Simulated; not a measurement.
Geometry optimisation, RKS revPBE/def2-SVP.

input.yaml

```yaml
crystal:
  periodic: [false, false, false]
  atoms:
    - { symbol: B, position_ang: [0.0, 0.0, 0.0] }
    - { symbol: F, position_ang: [0.0, 0.0, 1.67] }
    - { symbol: Cl, position_ang: [1.6108, 0.0, -0.93] }
    - { symbol: Cl, position_ang: [-1.6108, 0.0, -0.93] }
    - { symbol: O, position_ang: [0.0715, -1.6212, 0.5392] }
    - { symbol: Al, position_ang: [-0.7444, -2.995, -0.2453] }
    - { symbol: H, position_ang: [0.0056, -4.3518, -0.419] }
    - { symbol: H, position_ang: [-2.2093, -2.8421, -0.7592] }
    - { symbol: H, position_ang: [0.0453, -1.0266, 1.5024] }
basis:
  gaussian: { orbitals: def2-SVP }
hamiltonian:
  xc: revpbe
relax:
  f_tol: 0.15
  max_steps: 25
  restrain:
    - { distance: [0, 4], at: 1.41, k: 30.0 }
    - { distance: [8, 1], at: 0.92, k: 30.0 }
    - { distance: [0, 1], at: 2.52, k: 30.0 }
    - { distance: [8, 4], at: 2.21, k: 30.0 }
```

Command:

```bash
$ dft run input.yaml --threads 4 --pin off --max-ram 5120MiB --backend cpu --events-out ev --progress --plain --runs-dir out
```

Problem. Where does it end, and by what steps?

Solution. The run converged. The restraints hold the end off the free minimum; the threshold counts their pulls, which the force column leaves out. Restrained pairs: B1–O5 (1.71 → 1.38 Å), F2–H9 (1.04 → 0.93 Å), B1–F2 (1.67 → 2.53 Å), O5–H9 (1.13 → 2.21 Å). After 17 steps the energy has fallen by 2.467 eV (the restraints' own energy left out); H7 moved furthest, 1.13 Å.

```tsv
step	energy less start (eV)	largest force component (eV/Å)	accepted
0	0.0000	6.965	yes
1	-0.9144	4.609	yes
2	-1.4866	3.638	yes
3	-1.9624	1.109	yes
4	-2.2689	1.513	yes
5	-2.3381	0.977	yes
6	-2.3637	0.803	yes
7	-2.3953	0.835	yes
8	-2.4044	0.829	no
9	-2.4057	0.797	yes
10	-2.4174	0.806	yes
11	-2.4283	0.836	yes
12	-2.4254	1.001	no
13	-2.4399	0.860	yes
14	-2.4496	0.900	yes
15	-2.4598	0.916	yes
16	-2.4596	1.017	no
17	-2.4670	0.932	yes
```

```xyz
9
Properties=species:S:1:pos:R:3
B -0.051 -0.328 -0.471
F 0.103 -0.251 2.051
Cl 1.416 0.630 -0.783
Cl -1.647 0.444 -0.686
O 0.061 -1.684 -0.239
Al -0.902 -3.149 -0.362
H -0.415 -4.303 0.631
H -2.053 -3.253 -1.468
H 0.656 -0.942 1.754
```

Run time: 27 s on 4 threads of Arm Neoverse V1, with other jobs on the host, peak memory 0.19 GiB.
